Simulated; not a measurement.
Born–Oppenheimer molecular dynamics of ClF2GeH3 (7 atoms, charge 0, multiplicity 1). It starts at the highest image of a converged band. Of that band: Neighbouring images differ by up to 2.5 eV, so the band resolves the path poorly. A vibrational analysis at the climbing image gives one clearly imaginary mode, 1727i cm⁻¹: a first-order saddle point.

All numbers below come from an electronic-structure code, RHF/def2-SVP.

```json
{"ensemble": "NVE (velocity Verlet)", "time step": "0.5 fs", "steps asked": "200", "starting velocities drawn for": "100 K", "seed": "2533"}
```

First frame:

```xyz
7
Properties=species:S:1:pos:R:3
Ge 0.139 -0.269 -0.055
H 0.867 0.381 1.445
Cl 1.862 0.401 -1.135
H -1.081 0.617 -0.039
F -0.269 -1.628 -1.017
F 0.069 -1.497 1.480
H 0.574 -0.523 1.788
```

(1) What does the run give?

(2) What happens to the structure?

(3) How do temperature and energy run in time?

Answers

(1) The run went to its last step.

```json
{
  "steps done": "200",
  "time covered": "100 fs",
  "mean temperature over the second half": "3495 K",
  "spread of the potential energy over the second half": "12.4 meV per atom",
  "mean potential energy of the second half above the start": "-313.5 meV per atom"
}
```

The conserved energy stayed within 0.32 meV per atom of its start (net change -0.26 meV per atom), so the integration is sound. The kinetic energy rose, since the run started high on the potential surface and went downhill. It ends in pieces (ClFGeH2 + FH), so much of that is their flight and rotation, not heat. A run of 0.1 ps of so small a system gives no equilibrium averages. The orbitals stay closed-shell, which can raise the energy where a bond breaks towards radicals; this wasn't checked here.

(2) Between its relaxed ends the band would form Ge1–F6, H2–H7 and break Ge1–H2, F6–H7. These pairs go: Ge1–F6 1.97 → 5.36 Å, H2–H7 1.01 → 4.76 Å, Ge1–H2 1.79 → 1.48 Å, F6–H7 1.14 → 0.91 Å. In the last frame they stand as before the step (other bonds may differ from the relaxed reactants and products). It ends as ClFGeH2 + FH. Pairs count as bonded within 1.25 times the sum of covalent radii (0.12 Å more for H–H). Another seed would give other details.

(3) 
| time (fs) | T (K) | potential energy less start (eV) | conserved less start (meV/atom) |
| --- | --- | --- | --- |
| 0.0 | 100 | 0.000 | 0.00 |
| 8.0 | 327 | -0.148 | -0.08 |
| 16.0 | 1058 | -0.620 | -0.13 |
| 24.0 | 1655 | -1.006 | -0.19 |
| 32.0 | 2434 | -1.510 | -0.29 |
| 40.0 | 3238 | -2.030 | -0.31 |
| 48.0 | 3364 | -2.110 | -0.11 |
| 56.0 | 3440 | -2.158 | 0.12 |
| 64.0 | 3655 | -2.297 | 0.17 |
| 72.0 | 3612 | -2.269 | 0.07 |
| 80.0 | 3484 | -2.187 | -0.01 |
| 88.0 | 3577 | -2.249 | -0.23 |
| 96.0 | 3369 | -2.115 | -0.31 |

Time of the run: 6.5 min on 1 thread of Arm Neoverse V1, with other jobs on the host, peak memory 0.18 GiB.
